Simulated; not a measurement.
One change: `BNC(C)C` becomes `CC(C)[NH][AlH2]`.

PBE0-D4/def2-TZVP geometries, multiplicity 1. Each molecule was computed in one conformer, which needn't be the lowest.

```tsv
property	`BNC(C)C`
ideal-gas entropy at 298 K and 1 bar (rigid rotor, harmonic PBE0-D4/def2-TZVP) / J/(mol·K)	329
size of the dipole moment (B3LYP/def2-TZVPP) / D	2.10
LUMO energy (B3LYP/def2-TZVPP) / eV	0.03
size of the dipole moment (PBE/def2-TZVPP) / D	2.24
HOMO energy (ωB97M-V/def2-TZVPP) / eV	-10.18
LUMO energy (ωB97M-V/def2-TZVPP) / eV	2.04
```

Q: Give the same properties after the change, and the shifts. (Estimate.)

A: Computed: 
| property | `CC(C)[NH][AlH2]` | shift |
| --- | --- | --- |
| ideal-gas entropy at 298 K and 1 bar (rigid rotor, harmonic PBE0-D4/def2-TZVP) / J/(mol·K) | 352 | 23 |
| size of the dipole moment (B3LYP/def2-TZVPP) / D | 1.23 | -0.87 |
| LUMO energy (B3LYP/def2-TZVPP) / eV | -0.87 | -0.90 |
| size of the dipole moment (PBE/def2-TZVPP) / D | 1.37 | -0.87 |
| HOMO energy (ωB97M-V/def2-TZVPP) / eV | -9.23 | 0.95 |
| LUMO energy (ωB97M-V/def2-TZVPP) / eV | 0.91 | -1.13 |

With PBE0 the HOMO rises by 0.93 eV and the LUMO falls by 0.94 eV, so the gap narrows by about 1.87 eV. PBE moves the HOMO by 0.91 eV and ωB97M-V by 0.95 eV. Dipoles are sizes alone; their direction can turn.

B3LYP here is the variant with VWN-RPA as its local correlation; programs differ in this.

Positive LUMOs are unbound, so they and the gaps depend on the basis.

Wall-clock times of runs on species here (15 atoms): PBE0-D4/def2-TZVPP single point (2 runs), 2.7 to 4.1 s each; B97M-V/def2-TZVPP single point (2 runs), 8.5 to 12 s each; wB97M-V/def2-TZVPP single point (2 runs), 11 to 16 s each; PBE0-D4/def2-TZVP relaxation (2 runs), 14 to 40 s each; PBE0-D4/def2-TZVP vibrational analysis (2 runs), 2.9 to 4.3 min each. They ran on 4 threads of Arm Neoverse V1 or Arm Neoverse V2. The hosts were shared, and the program was a development build.
